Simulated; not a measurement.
Reactions of CH₉GeNSi, SMILES `N[SiH2][CH2][GeH3]`.

Calculated with an electronic-structure code (gas phase, PBE0-D4/def2-TZVP geometries, no zero-point term in ΔE). CCSD(T)/CBS is the MP2 limit (def2-TZVPP, def2-QZVPP) plus CCSD(T) − MP2 in def2-TZVPP, frozen cores. This one scheme is used for every species. Functionals use def2-TZVPP. B3LYP here is the variant with VWN-RPA as its local correlation; programs differ in this. Open shells (•) are unrestricted, without spin–orbit coupling. For Ga, Ge outer-core shells are correlated without core-valence functions, which leaves a few kJ/mol of doubt a bond. Scalar relativity is left out up to krypton. Each species was taken in one conformer, which may not be the lowest.

```csv
reaction,CCSD(T)/CBS(def2) (kcal/mol)
`N[SiH2][CH2][GeH3]` → `N[CH2][GeH3]` + `[SiH2]`,91.3
`N[SiH2][CH2][GeH3]` → `[CH3][GeH3]` + `N[SiH]`,?
`N[SiH2][CH2][GeH3]` + `BS` → `BS[CH2][GeH3]` + `N[SiH3]`,?
`N[SiH2][CH2][GeH3]` + H–F → `N[SiH2]F` + `[CH3][GeH3]`,-35.4
`N[SiH2][CH2][GeH3]` + `S=CS` → `N[SiH2]C=S` + `S[CH2][GeH3]`,12.8
`N[SiH2][CH2][GeH3]` + CH₃NH₂ → `CN[SiH2]N` + `[CH3][GeH3]`,-13.5
`N[SiH2][CH2][GeH3]` + `[NH2][Ga]([F])[F]` → `[NH2][Ga]([F])[GeH3]` + `N[SiH2]CF`,32.5
`N[SiH2][CH2][GeH3]` → `[CH2][GeH3]`• + `N[SiH2]`•,94.4
`N[SiH2][CH2][GeH3]` + H–F → `F[SiH2][CH2][GeH3]` + NH₃,-21.4
`N[SiH2][CH2][GeH3]` + `NCN[SiH3]` → `NC[SiH2]N` + `[SiH3]N[CH2][GeH3]`,?
```

Fill in the missing values. (Best estimate.)

Computed: `N[SiH2][CH2][GeH3]` → `[CH3][GeH3]` + `N[SiH]`: +38.8 kcal/mol; `N[SiH2][CH2][GeH3]` + `BS` → `BS[CH2][GeH3]` + `N[SiH3]`: +13.9 kcal/mol; `N[SiH2][CH2][GeH3]` + `NCN[SiH3]` → `NC[SiH2]N` + `[SiH3]N[CH2][GeH3]`: +12.7 kcal/mol.

Largest T1 diagnostic: 0.018, for `S=CS`.

Wall-clock times of runs on species here (2 to 13 atoms): PBE0-D4/def2-TZVPP single point (25 runs), 0.15 to 4.4 s each; PBE0-D4/def2-TZVP relaxation (25 runs), 0.76 to 55 s each; MP2/def2-QZVPP single point (19 runs), 4.6 to 38 s each; CCSD(T)/def2-TZVPP single point (25 runs), 0.25 s to 5.3 min each. They ran on 2 to 4 threads of various AMD EPYC, Arm Neoverse and Intel Xeon processors (where recorded). Some hosts were shared with other jobs. The program was a development build.
